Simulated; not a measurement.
Reaction (cleavage of the Al–Si bond): `F[SiH]([AlH2])[AlH][Cl]` + `CCN` → `CC[NH][AlH2]` + `F[SiH2][AlH][Cl]`

Gas-phase electronic energies from the program, PBE0-D4/def2-TZVP geometries. CBS: MP2 limit from def2 TZ/QZ plus the TZ coupled-cluster correction, frozen cores. Functionals use def2-TZVPP. One conformer a species, not always the lowest. Close contacts that the SMILES don't draw, and that count in the energies: Cl···Al 2.51 Å in `F[SiH]([AlH2])[AlH][Cl]`.

```json
{"level": "LDA (SPW92)", "ΔE (kJ/mol)": "-46.5", "difference from CCSD(T)/CBS": "31.8"}
{"level": "PBE0-D4", "ΔE (kJ/mol)": "-57.4", "difference from CCSD(T)/CBS": "20.9"}
{"level": "r2SCANh-D4", "ΔE (kJ/mol)": "-70.2", "difference from CCSD(T)/CBS": "8.1"}
{"level": "BLYP", "ΔE (kJ/mol)": "-86.6", "difference from CCSD(T)/CBS": "-8.3"}
{"level": "LC-ωPBE", "ΔE (kJ/mol)": "-73.2", "difference from CCSD(T)/CBS": "5.1"}
{"level": "CCSD(T)/def2-SVP", "ΔE (kJ/mol)": "-88.1", "difference from CCSD(T)/CBS": "-9.8"}
{"level": "MP2/def2-TZVPP", "ΔE (kJ/mol)": "-88.2", "difference from CCSD(T)/CBS": "-9.9"}
{"level": "CCSD/def2-TZVPP", "ΔE (kJ/mol)": "-85.7", "difference from CCSD(T)/CBS": "-7.4"}
{"level": "HF/def2-QZVPP", "ΔE (kJ/mol)": "-112.4", "difference from CCSD(T)/CBS": "-34.1"}
{"level": "MP2/CBS(def2)", "ΔE (kJ/mol)": "-85.9", "difference from CCSD(T)/CBS": "-7.6"}
{"level": "CCSD(T)/CBS", "ΔE (kJ/mol)": "-78.3", "difference from CCSD(T)/CBS": "0"}
```

(1) What do rigid-rotor, harmonic-oscillator terms from PBE0-D4/def2-TZVP frequencies (298.15 K, 1 bar) make of the CCSD(T)/CBS value? (An estimate is asked.)

Largest T1 diagnostic among the species: 0.013.

Answers

(1) Computed: ΔZPE = -7.4 kJ/mol, ΔH = -86.2 kJ/mol, ΔS = 16 J/(mol·K), ΔG = -91.0 kJ/mol. Modes under 50 cm⁻¹ make the entropy rough.

At CCSD(T), def2-SVP lies −9.8 kJ/mol from the extrapolated value and def2-TZVPP −2.3 kJ/mol. From BLYP to BHLYP (50 % exact exchange), in def2-TZVPP and without D4, ΔE moves by −7.1 kJ/mol. In def2-TZVPP, CCSD(T) changes the Hartree–Fock value by +30.5 kJ/mol (the triples alone add +5.2 kJ/mol) and MP2 changes it by +22.9 kJ/mol.

CCSD(T)/CBS has its own doubt, a few kJ/mol and more with outer-core shells, so smaller differences from it don't rank the levels.

Wall times of runs on species here (7 to 12 atoms): CCSD(T)/def2-SVP single point (4 runs), 1.1 to 5.5 s each; PBE0-D4/def2-TZVPP single point (4 runs), 1.2 to 4.5 s each; r2SCANh-D4/def2-TZVPP single point (4 runs), 1.8 to 8 s each; MP2/def2-QZVPP single point (4 runs), 8.5 to 47 s each; CCSD(T)/def2-TZVPP single point (4 runs), 18 s to 10 min each; PBE0-D4/def2-TZVP vibrational analysis (4 runs), 47 s to 3.7 min each. They ran on 2 to 4 threads of various Arm Neoverse and Intel Xeon processors (where recorded). Some hosts were shared with other jobs. The program was a development build.
